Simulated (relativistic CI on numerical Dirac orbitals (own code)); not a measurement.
## Fm2+: resonant inelastic scattering at the N4,5 edge

Computed with this model: Dirac-Coulomb-Breit CI, KLI orbitals optimised for each configuration, model QED, valence Slater integrals scaled by 0.8, Kramers-Heisenberg scattering through one core-hole configuration in a parametric crystal field; configurations [Rn] 5f12 → [Kr] 4d9 4f14 5s2 5p6 5d10 5f13 6s2 6p6; 300 K; core-hole width 1.8 eV; summed over polarisations. Incident energies are the highest absorption maxima for each field (at most a few, so the weaker spin-orbit partner edge can be absent), on the computed scale of the free ion. Intensities are in per cent of the strongest line above 0.02 eV; levels within 1 cm⁻¹ are merged; final levels count from the ground level, the first row holds all elastic scattering, lines under 0.4 are left out and each table stops after 24 rows. The scale of the Slater integrals is a model choice and moves the terms in proportion.

Field parameters in Wybourne normalisation. The field is a parameter set, without covalency.

S is read from ⟨S²⟩ = S(S + 1).

D3h, B20 = 240, B40 = -510, B60 = -280, B66 = 840 cm⁻¹:

```tsv
Final level (eV)	Degeneracy	S	1000.7 eV
0.000	1	0.98	743.0
0.001	2	0.98	176.8
0.005	2	0.98	165.5
0.008	1	0.98	82.4
0.023	1	0.98	48.3
0.026	1	0.98	49.3
0.029	2	0.98	87.9
0.036	2	0.98	100.0
0.039	1	0.98	52.5
0.400	2	0.74	8.3
0.409	1	0.74	3.8
0.410	2	0.74	16.5
0.411	1	0.74	9.3
0.421	2	0.75	14.2
0.436	1	0.75	6.9
1.629	1	1.00	2.6
1.631	2	1.00	4.9
1.636	2	1.00	4.3
1.640	1	1.00	2.0
1.650	2	0.99	2.3
1.654	3	0.99	3.2
2.050	1	0.79	3.4
2.053	2	0.79	4.6
2.054	1	0.79	2.3
```

C2v, B20 = 590, B22 = 140, B40 = -1460, B42 = 650, B44 = -200, B60 = 1150, B62 = -100, B64 = 240, B66 = -1030 cm⁻¹:

| Final level (eV) | Degeneracy | S | 1000.8 eV |
| --- | --- | --- | --- |
| 0.000 | 1 | 0.98 | 576.0 |
| 0.003 | 1 | 0.98 | 84.7 |
| 0.012 | 1 | 0.98 | 67.4 |
| 0.014 | 1 | 0.98 | 72.4 |
| 0.014 | 1 | 0.98 | 68.9 |
| 0.017 | 1 | 0.98 | 72.9 |
| 0.027 | 1 | 0.98 | 48.4 |
| 0.039 | 2 | 0.98 | 100.0 |
| 0.066 | 1 | 0.98 | 30.2 |
| 0.067 | 1 | 0.98 | 27.8 |
| 0.086 | 1 | 0.98 | 19.2 |
| 0.089 | 1 | 0.98 | 16.7 |
| 0.403 | 1 | 0.73 | 6.8 |
| 0.411 | 1 | 0.74 | 3.8 |
| 0.416 | 1 | 0.74 | 7.0 |
| 0.421 | 1 | 0.75 | 4.0 |
| 0.432 | 1 | 0.74 | 1.7 |
| 0.433 | 1 | 0.74 | 8.2 |
| 0.454 | 1 | 0.75 | 6.6 |
| 0.462 | 1 | 0.75 | 4.2 |
| 0.472 | 1 | 0.76 | 5.2 |
| 1.551 | 1 | 0.72 | 0.6 |
| 1.638 | 1 | 1.00 | 2.1 |
| 1.640 | 1 | 0.99 | 2.3 |

C2v, B20 = -870, B22 = 360, B40 = -540, B42 = 420, B44 = 590, B60 = 360, B62 = -530, B64 = 370, B66 = 30 cm⁻¹:

```csv
Final level (eV),Degeneracy,S,1000.8 eV
0.000,2,0.98,1095.2
0.040,1,0.98,99.6
0.042,1,0.98,100.0
0.054,1,0.98,42.3
0.059,2,0.98,46.8
0.060,1,0.98,37.7
0.067,1,0.98,32.5
0.068,1,0.98,38.1
0.071,1,0.98,26.0
0.097,2,0.98,10.7
0.426,1,0.74,3.9
0.426,1,0.74,8.1
0.448,1,0.74,19.2
0.453,1,0.75,3.4
0.455,1,0.74,4.7
0.459,1,0.75,3.2
0.461,1,0.75,11.0
0.466,1,0.75,3.1
0.467,1,0.75,4.3
1.569,1,0.67,0.5
1.575,1,0.67,0.6
1.638,1,0.99,5.8
1.639,1,0.98,5.7
1.667,1,0.99,1.8
```

For the first field the strongest loss at the lowest incident energy is the level at 0.04 eV (S = 0.98, against 0.98 in the thermal ground state). Levels of other spin, the first over 8 % at 3.76 eV, appear because spin-orbit coupling of the core hole, and in heavier ions of the valence shell too, mixes spins.
